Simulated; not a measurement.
Reaction (formal exchange of groups at the Sb–C bond): `[CH3][Sb]([CH3])[SH]` + `N=C(O)O` → `[CH3][SbH][SH]` + `CN=C(O)O`

Program: an electronic-structure code. Geometries: PBE0-D4/def2-TZVP. ΔE: electronic, gas phase. CCSD(T)/CBS is the MP2 limit (def2-TZVPP, def2-QZVPP) plus CCSD(T) − MP2 in def2-TZVPP, frozen cores. Elements past krypton have def2 core potentials. For Sb outer-core shells are correlated without core-valence functions, which leaves a few kJ/mol of doubt a bond. One conformer a species, not always the lowest.

```json
{"species": "`[CH3][Sb]([CH3])[SH]`", "MP2/CBS(def2) energy (Eh)": "-718.06942"}
{"species": "`N=C(O)O`", "MP2/CBS(def2) energy (Eh)": "-244.85725"}
{"species": "`[CH3][SbH][SH]`", "MP2/CBS(def2) energy (Eh)": "-678.80939"}
{"species": "`CN=C(O)O`", "MP2/CBS(def2) energy (Eh)": "-284.08957"}
```

Task: Work out ΔE.

Result: ΔE = (-678.80939) + (-284.08957) − (-718.06942) − (-244.85725) = 0.02771 Eh = +72.8 kJ/mol. CCSD(T)/CBS gives +65.3 kJ/mol.

Largest T1 diagnostic among the species: 0.013.

The D4 term adds +3.4 kJ/mol with B3LYP and +1.9 kJ/mol with PBE0; it sums over pairs of atoms, weighted by their polarisabilities, and B3LYP, whose exchange is more repulsive, gets the larger term. In def2-TZVPP, CCSD(T) changes the Hartree–Fock value by +8.5 kJ/mol (the triples alone add +1.1 kJ/mol) and MP2 changes it by +15.9 kJ/mol.

B3LYP here is the variant with VWN-RPA as its local correlation; programs differ in this.

Wall times of runs on species here (7 to 11 atoms): PBE0-D4/def2-TZVPP single point (4 runs), 1.5 to 3.5 s each; CCSD(T)/def2-TZVPP single point (4 runs), 32 s to 3.7 min each. They ran on 2 to 4 threads of Arm Neoverse V1 or Arm Neoverse V2. The hosts were shared with other jobs. The program was a development build.
